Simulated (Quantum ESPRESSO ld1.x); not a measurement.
The numbers below are computed, except where a source is named.
Lr2+, 101 electrons, occupied as [Rn] 5f14 7s1 (the NIST ground configuration).

Level of theory: Dirac Kohn-Sham, revPBE, spin-unpolarised, spherical densities, point nucleus (ld1.x of Quantum ESPRESSO 7.5).

Energy parts (eV):
total: -1028197
kinetic: 1367550
electron-nucleus: -2754353
Hartree: 374818
exchange-correlation: -16213

Orbitals (lengths in bohr, moments of r in powers of bohr; r(90%) holds 90 % of the orbital's charge):
| orbital | occ. | eigenvalue (eV) | r(90%) | <r^2> |
|---|---|---|---|---|
| 1s1/2 | 2 | -153868 | 0.0214 | 0.0001856 |
| 2s1/2 | 2 | -30069.9 | 0.0750 | 0.002683 |
| 2p1/2 | 2 | -29069.0 | 0.0643 | 0.001798 |
| 2p3/2 | 4 | -22222.9 | 0.0801 | 0.002953 |
| 3s1/2 | 2 | -7861.89 | 0.183 | 0.01751 |
| 3p1/2 | 2 | -7412.80 | 0.175 | 0.01556 |
| 3p3/2 | 4 | -5788.89 | 0.204 | 0.02157 |
| 3d3/2 | 4 | -5122.51 | 0.181 | 0.01595 |
| 3d5/2 | 6 | -4819.09 | 0.189 | 0.01750 |
| 4s1/2 | 2 | -2140.38 | 0.380 | 0.07952 |
| 4p1/2 | 2 | -1932.69 | 0.380 | 0.07830 |
| 4p3/2 | 4 | -1486.02 | 0.435 | 0.1035 |
| 4d3/2 | 4 | -1170.50 | 0.435 | 0.1000 |
| 4d5/2 | 6 | -1092.92 | 0.451 | 0.1075 |
| 4f5/2 | 6 | -677.195 | 0.440 | 0.09572 |
| 4f7/2 | 8 | -655.269 | 0.447 | 0.09913 |
| 5s1/2 | 2 | -512.891 | 0.754 | 0.3205 |
| 5p1/2 | 2 | -426.153 | 0.781 | 0.3400 |
| 5p3/2 | 4 | -307.625 | 0.899 | 0.4502 |
| 5d3/2 | 4 | -183.836 | 0.996 | 0.5362 |
| 5d5/2 | 6 | -166.548 | 1.04 | 0.5806 |
| 6s1/2 | 2 | -86.9531 | 1.67 | 1.537 |
| 6p1/2 | 2 | -60.6436 | 1.87 | 1.897 |
| 6p3/2 | 4 | -42.0158 | 2.28 | 2.783 |
| 5f5/2 | 6 | -29.2982 | 1.54 | 1.147 |
| 5f7/2 | 8 | -26.6410 | 1.60 | 1.233 |
| 7s1/2 | 1 | -18.0837 | 4.30 | 10.05 |
| 6d3/2 | 0 | -15.9991 | 3.59 | 6.388 |
| 6d5/2 | 0 | -14.9328 | 3.81 | 7.189 |
| 7p1/2 | 0 | -13.1160 | 5.18 | 14.44 |
| 7p3/2 | 0 | -11.0267 | 5.98 | 19.57 |
| 6f5/2 | 0 | -4.6440 | 9.23 | 44.59 |
| 6f7/2 | 0 | -4.6248 | 9.28 | 45.12 |

The highest occupied level is 7s1/2 at -18.084 eV. For comparison, the ionisation energy in NIST's Atomic Spectra Database is 21.80 eV (theoretical). In exact Kohn-Sham theory the highest level is minus the ionisation energy, but local and semilocal functionals leave it too shallow, through self-interaction and a potential that decays too fast; potentials with the right tail come closer. Summed over all electrons, <r^2> = 57.03 bohr^2, which gives a Langevin (diamagnetic) susceptibility term of -45.2 x 10^-6 cm^3/mol.

Beside tabulated values, note that spin-unpolarised runs miss the spin-polarisation part of the exchange energy of open shells.

The calculation behind this took 2.1 s of wall time on one thread (processor not recorded).
